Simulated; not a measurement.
Input (RI-MP2/def2-TZVPP): A basis named .json is the Basis Set Exchange file of that set.

Input:
```yaml
crystal:
  periodic: [false, false, false]
  atoms:
    - {symbol: B, position_ang: [-0.81529244, 0.05062749, 0.12459122]}
    - {symbol: N, position_ang: [0.70866285, -0.07591415, -0.00727392]}
    - {symbol: H, position_ang: [-1.43644041, -0.13852978, -0.96916970]}
    - {symbol: H, position_ang: [-1.31670471, 0.94637580, -0.62650059]}
    - {symbol: H, position_ang: [-1.41064413, -0.19461223, 1.10905927]}
    - {symbol: H, position_ang: [1.02090447, -1.06805327, 0.19048835]}
    - {symbol: H, position_ang: [1.19861233, 0.54212873, 0.69906683]}
    - {symbol: H, position_ang: [1.06009472, 0.19095240, -0.97498284]}
basis:
  gaussian:
    orbitals: def2-TZVPP
    fitting: {mean_field: def2-universal-jkfit, correlation: def2-TZVPP-RIFIT.json}
magnetization: {spin_polarized: true, initial_magnetization: 2}
correlation: {method: mp2, electrons: outside_noble_gas}
```

End of the output:

```
WARN dft: RAYON_NUM_THREADS=1 ignored (pool sized by the plan → 1); use --threads N
Functional definition: HF
integrals: 0.06 GiB planned
260 factors; integrals over basis functions are off by at most 9.5e-1 eV
332 factors; integrals over basis functions are off by at most 6.6e-1 eV
mean field: 0.24 GiB planned
mean field evaluation 1: about -2241.1732 eV, gradient 1.9e1 eV
mean field evaluation 2: about -2243.0525 eV, gradient 9.6e0 eV
mean field evaluation 4: about -2243.5708 eV, gradient 6.7e-1 eV
mean field evaluation 8: about -2243.5845 eV, gradient 5.6e-6 eV
mean field -2243.58452964 eV, -82.4502107082 hartree, gradient 5.6e-6 eV, S^2 2.009649; 2 other end points of the search recorded, 0 dependent functions left out
2 core orbitals not correlated
reference -2243.58452964 eV, -82.4502107082 hartree; 8, 6 occupied and 136, 138 virtual orbitals, 332 factors
second order -9.90267275 eV of doubles, -0.00000000 eV of singles
Total energy: -2253.48720240 eV, -82.8141272197 hartree
```
